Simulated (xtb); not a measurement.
F₂Sc (SMILES [F][Sc+][F]), charge +1, singlet, at a GFN2-xTB geometry (such geometries of metal compounds can be far from the true shape) (the multiplicity is a formal guess), atoms displaced at random by about 0.02 Å a coordinate.

The xtb input:
```
$ xtb mol.xyz --gfn 1 --chrg 1 --opt --json

# file mol.xyz
3

Sc     0.26510551     0.14613091     0.08449536
F     -0.52852137     1.02774721    -1.17627759
F     -0.12178761    -1.37673502     0.97325907
```

Problem. What is the computed HOMO-LUMO gap (GFN1-xTB (xtb 6.7.1))?

Solution. 2.58 eV

Problem. Give the total energy at the end of the optimisation at the level GFN1-xTB.

Solution. -10.7459 Eh
